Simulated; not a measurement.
Values are calculated unless marked as measured or tabulated.
Dispersion coefficients C6 (hartree bohr^6) between ground-configuration atoms and ions, from the Casimir-Polder integral (3/pi) of alpha_A(iw) alpha_B(iw). Level of theory: non-relativistic Kohn-Sham, LDA (Slater exchange, VWN5 correlation), spin-polarised, spherical densities, point nucleus; open shells are filled with parallel spins first (spin-orbit coupling, left out, can overturn this in heavy ions) (a radial shooting solver on a logarithmic mesh with Libxc functionals). Response by self-consistent Sternheimer equations with the Hartree and adiabatic LDA kernel. For heavy and open-shell atoms this level of theory can miss by tens of per cent.

C6     Al+    Ti+     Ar     Tc     Sb     Fe    V3+    Mo+
Al+  117.0
Ti+  175.0  269.2
Ar   83.53  121.0  70.44
Tc   331.8  511.0  228.6  970.2
Sb   247.3  368.3  183.3  697.8  527.0
Fe   243.1  372.1  167.5  706.2  510.9  515.0
V3+  19.39  28.21  18.71  52.86  44.30  38.54  5.863
Mo+  120.7  178.3  96.59  337.1  261.9  246.6  25.17  135.1

Static polarisabilities (bohr^3): Al+ ([Ne] 3s2) 23.47, Ti+ ([Ar] 3d2 4s1) 43.68, Ar ([Ar]) 12.00, Tc ([Kr] 4d5 5s2) 84.98, Sb ([Kr] 4d10 5s2 5p3) 47.50, Fe ([Ar] 3d6 4s2) 58.53, V3+ ([Ar] 3d2) 2.280, Mo+ ([Kr] 4d5) 20.84. The combination rule 2 Ca Cb / ((alpha_b/alpha_a) Ca + (alpha_a/alpha_b) Cb) gives 241.9 for Al+-Fe, against 243.1 from the integral.

Time and hardware: 8 timed runs behind this took 0.88 to 5.8 s of wall time each (median 1.7 s), on one thread (processor not recorded).
